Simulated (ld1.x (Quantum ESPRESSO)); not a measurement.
Pseudopotential generation for dysprosium (Dy): PAW, PBEsol, scalar-relativistic.

* Element: dysprosium (Dy)
* Generator: ld1.x (Quantum ESPRESSO) 7.5
* Type: PAW
* Functional: PBEsol
* Relativity: scalar-relativistic
* Frozen core: [Kr] 4d10
* Valence charge: 20
* Reference configuration: 4f10 5s2 5p6 5d0 6s2 6p0
* Partial waves: 5s (bound): rcut 1.85, rcutus 2.15 bohr; 6s (bound): rcut 1.85, rcutus 2.15 bohr; 5p (bound): rcut 2.35, rcutus 2.70 bohr; 6p (bound, empty): rcut 2.35, rcutus 2.70 bohr; 5d (bound, empty): rcut 2.45, rcutus 3.30 bohr; 5d channel at 1.6 Ry: rcut 2.45, rcutus 3.30 bohr; 4f (bound): rcut 0.80, rcutus 1.10 bohr; 4f channel at 3.05 Ry: rcut 0.80, rcutus 1.10 bohr
* Local potential: all-electron potential smoothed inside 2.95 bohr (lloc = -1)
* Core correction: Bessel-smoothed model core inside 0.50 bohr
* Augmentation charge: BESSEL, radius 0.65 bohr

(1) Estimate the cutoffs (Ry, on a coarse ladder) from which the occupation-weighted sum of valence levels, in a spherical-Bessel basis at the reference potential, stays within 10 and 1 mRy of its value at 400 Ry.

(2) Does the potential have ghost states?

(3) Is the overlap operator S = 1 + Σ q|β⟩⟨β| positive definite (Bessel basis up to 400 Ry)?

(4) Which valence shell sets the plane-wave cutoff?

## Answers

(1) 180 Ry and 260 Ry.

(2) No extra level below or beside the all-electron valence levels (s, p, d, f tested).

(3) Yes: its lowest eigenvalue is 0.10 (p channel).

(4) 4f: its level needs 180 Ry to come within 1 mRy, against 18 Ry for 6s.

Its largest configuration-test error is -70 meV (4f10 5s2 5p6 5d0 6s0 6p0). Test run stopped at test 3 of 7 (negative rho).

Timing: the run behind this took 2.4 s of wall time on one thread (processor not recorded).
